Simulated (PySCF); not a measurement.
ClSe (SMILES Cl[Se]), doublet, at a GFN2-xTB geometry (the spin is typed, not shown lowest); HF/cc-pVDZ run with PySCF.

A correct input:

Input for PySCF:
```python
from pyscf import gto, scf

mol = gto.Mole()
mol.atom = '''
    Se   -0.00000000   -0.00000000   -0.70350273
    Cl    0.00000000    0.00000000    1.40700545
'''
mol.basis = 'cc-pvdz'
mol.spin = 1
mol.verbose = 4
mol.build()

mf = scf.UHF(mol)
mf.kernel()
```

It converges to -2859.30156 Eh.

Edit:
```diff
 mf = scf.UHF(mol)
-mf.kernel()
+mf.kernel
+print('E =', mf.e_tot)
```

**Question.** What does the program do after this edit?

**Answer.** mf.kernel was named but not called. No SCF is run; the script ends without an error and prints an energy of 0.

Edit:
```diff
 mol.basis = 'cc-pvdz'
-mol.spin = 1
+mol.spin = 2
 mol.build()
```

**Question.** Predict the outcome of the edited job.

**Answer.** spin was given the multiplicity 2S+1, but PySCF reads 2S. The program stops before any SCF cycle: `RuntimeError: Electron number 51 and spin 2 are not consistent`.

Edit:
```diff
-    Cl    0.00000000    0.00000000    1.40700545
+Cl    0,00000000    0.00000000    1.40700545
 '''
```

**Question.** What does the program do after this edit?

**Answer.** A coordinate of atom 2 has a decimal comma. The run ends without an error, but with the wrong result: -2844.12060 Eh against -2859.30156 Eh for the correct input (15.18 Eh). Signs: nuclear repulsion 434.77 Eh in place of 144.92 Eh.

Edit:
```diff
 '''
-mol.basis = 'cc-pvdz'
+mol.basis = 'cc-pvvdz'
 mol.spin = 1
```

**Question.** What happens when this is run?

**Answer.** The basis name is misspelt as cc-pvvdz. The program stops before any SCF cycle: `pyscf.lib.exceptions.BasisNotFoundError: cc-pvvdz`.
